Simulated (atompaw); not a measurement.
# Li (Z = 3) PAW (atompaw): all-electron and pseudo phase curves

atompaw 4.2.0.5 input, output lines left out:

```
Li 3
GGA-PBE scalarrelativistic loggrid 1500 logderivrange -2 5 176
2 2 0 0 0 0
2 0 0.5
2 1 0
0 0 0
c
v
v
2
3.00 2.90 2.60 2.50
y
-0.05
n
y
1.2
n
y
0.25
n
custom polynom2 7 10 vanderbiltortho gaussian
3 1 troulliermartins
2.35
3.00
3.00
3.00
3.00
```

The phase is arctan(r·u′/u) with u = r·R(r), unwrapped; energies in Ry, scanned from -2 to 5 Ry. A pole is an energy at which the radial function vanishes at the test radius. The pseudo phase is shifted by a multiple of π to meet the all-electron one at the reference energy, and phase errors are pseudo minus all-electron; the curves can meet again beyond the range given. Levels narrower than the energy grid can be missing from the lists of poles.

```
channel  radius (bohr)  reference energy (Ry)  poles, all-electron  poles, pseudo  unbroken range about the reference energy with phases within 0.05 rad  phase error 1 Ry above the reference energy (rad)
      s           3.00                  -0.39                 0.74     0.72, 2.79                                                              below 1.3                                             -0.003
      p           3.00                  -0.25           0.68, 4.42     0.68, 4.97                                                              below 2.0                                             +0.000
      d           3.00                   0.25                 2.48           4.24                                                              below 0.6                                             +0.163
```

Phases in the d channel:

| E (Ry) | all-electron | pseudo |
| --- | --- | --- |
| -2.00 | 1.345 | 1.354 |
| -1.76 | 1.332 | 1.341 |
| -1.52 | 1.317 | 1.326 |
| -1.28 | 1.299 | 1.307 |
| -1.04 | 1.277 | 1.284 |
| -0.80 | 1.248 | 1.255 |
| -0.56 | 1.211 | 1.216 |
| -0.32 | 1.160 | 1.164 |
| -0.08 | 1.086 | 1.087 |
| 0.16 | 0.969 | 0.968 |
| 0.40 | 0.759 | 0.766 |
| 0.64 | 0.344 | 0.395 |
| 0.88 | -0.336 | -0.186 |
| 1.12 | -0.890 | -0.715 |
| 1.36 | -1.177 | -1.024 |
| 1.60 | -1.331 | -1.195 |
| 1.84 | -1.426 | -1.299 |
| 2.08 | -1.492 | -1.367 |
| 2.32 | -1.542 | -1.415 |
| 2.56 | -1.584 | -1.451 |
| 2.80 | -1.622 | -1.479 |
| 3.04 | -1.660 | -1.501 |
| 3.28 | -1.700 | -1.520 |
| 3.52 | -1.749 | -1.535 |
| 3.76 | -1.812 | -1.548 |
| 4.00 | -1.908 | -1.560 |
| 4.24 | -2.079 | -1.571 |
| 4.48 | -2.464 | -1.580 |
| 4.72 | -3.313 | -1.589 |
| 4.96 | -4.011 | -1.597 |

Cost: the atompaw run behind this took 0.58 s (wall time) on one thread (processor not recorded).
